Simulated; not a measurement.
Reaction (isomerisation): `BCC=N` → `CN1BC1`

Gas-phase electronic energies from the program, PBE0-D4/def2-TZVP geometries. CBS: MP2 limit from def2 TZ/QZ plus the TZ coupled-cluster correction, frozen cores. Functionals use def2-TZVPP. One conformer a species, not always the lowest.

| level | ΔE (kJ/mol) |
| --- | --- |
| PBE0-D4 | -40.5 |
| B2PLYP | -25.5 |
| revPBE | -33.1 |
| MP2/CBS(def2) | -35.9 |

**Question.** What does CCSD(T)/CBS give? (Best estimate.)

**Answer.** The calculation gave: -23.9 kJ/mol. The listed levels differ from it by -16.6, -1.6, -9.2, -12.0 kJ/mol.

Largest T1 diagnostic among the species: 0.013.

Leaving LDA and LC-ωPBE aside and taking each functional with its dispersion term where it has one, the values, not all of them listed here, spread over 18.6 kJ/mol, from HSE06-D4 to BHLYP-D4. LDA lies −25.3 kJ/mol from PBE without D4. At CCSD(T), def2-SVP lies −15.3 kJ/mol from the extrapolated value and def2-TZVPP +3.2 kJ/mol.

CCSD(T)/CBS has its own doubt, a few kJ/mol and more with outer-core shells, so smaller differences from it don't rank the levels.

Wall-clock times of runs on species here (10 atoms): LC-wPBE/def2-TZVPP single point (2 runs), 2.2 to 2.9 s each; PBE0-D4/def2-TZVP vibrational analysis (2 runs), 1.7 to 2.1 min each. They ran on 2 threads of Arm Neoverse V1 or Arm Neoverse V2. The hosts were shared, and the program was a development build.
